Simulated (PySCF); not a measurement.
**Dipole response of No⁷¹⁺ (nobelium, charge +71)**

[Ar] 3d10 4s2 4p1, 2P determinant. All numbers are calculated (PySCF 2.14, no relativity, point nucleus, in an uncontracted even-tempered set (17 s from 12 bohr⁻², ratio 2.5; 11 p from 16 bohr⁻², ratio 2.5; 7 d from 29 bohr⁻², ratio 2.5; 4 f from 75 bohr⁻², ratio 2.7; 4 g from 110 bohr⁻², ratio 2.7)). Coupled (time-dependent) response in atomic units; α is the mean over directions.

```
method  mean α (bohr³)               α xx, yy, zz  C₆ (like pair)      S(−4)
   UHF         0.01659  0.01877, 0.01224, 0.01877        0.001313  0.0005483
  PBE0         0.01583  0.01795, 0.01160, 0.01795        0.001222  0.0005069
```

S(−4) is the Cauchy moment in α(ω) = α(0) + S(−4) ω² + …

Spin-orbit coupling is absent.

α(iu) at UHF:

```
u (hartree)  α(iu) (bohr³)
          0        0.01659
      0.600        0.01640
       1.20        0.01584
       2.40        0.01400
       3.60        0.01182
       4.80       0.009807
       6.00       0.008138
       9.00       0.005338
       12.0       0.003778
       18.0       0.002267
       30.0       0.001258
```

A single London oscillator, α(iu) = α/(1 + u²/ω²), gives C₆ = (3/4) ω α². Matching the computed C₆ needs ω = 4 × 0.001313 / (3 × 0.01659²) = 6.36 hartree.

For an ion, C₆ is the dispersion term alone; charge-induced terms of lower order in 1/R come first.

The components differ because the open shell of this determinant is not spherical; for a pure term their mean is the scalar polarisability.

A non-relativistic calculation at this Z misses sizeable relativistic shifts. Spin-orbit coupling, absent here, splits the open shell strongly.
